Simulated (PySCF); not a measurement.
Finite-field polarisability of Xe²⁺ (xenon, charge +2)

[Kr] 4d10 5s2 5p4, high-spin 3P determinant. All numbers are calculated (PySCF 2.14, scalar relativity through the core potential, in aug-cc-pwCVTZ-PP with ECP28MDF (8s7p6d4f1g, 96 functions)). Frozen: 4s2 4p6 4d10. Energy changes in a uniform field (μhartree):

```tsv
axis	F (au)	HF	MP2	CCSD	CCSD(T)
x	0.004	-102.523	-102.021	-101.768	-101.768
x	0.008	-410.128	-408.121	-407.110	-407.110
y	0.004	-102.113	-102.281	-101.892	-101.993
y	0.008	-408.522	-409.193	-407.637	-408.043
```

By symmetry the remaining axis equals x.

Task: Derive α along x at CCSD(T) from the two fields.

Result: With ΔE = −αF²/2 − γF⁴/24, α = −(16 ΔE(F) − ΔE(2F))/(6F²) = 12.72 bohr³.

Task: And the mean polarisability at each level?

Result: The components xx, yy, zz at CCSD(T) are 12.72, 12.75, 12.72, the third axis being equal by symmetry to one of the two computed. Means: HF 12.80, MP2 12.76, CCSD 12.73, CCSD(T) 12.73 bohr³.
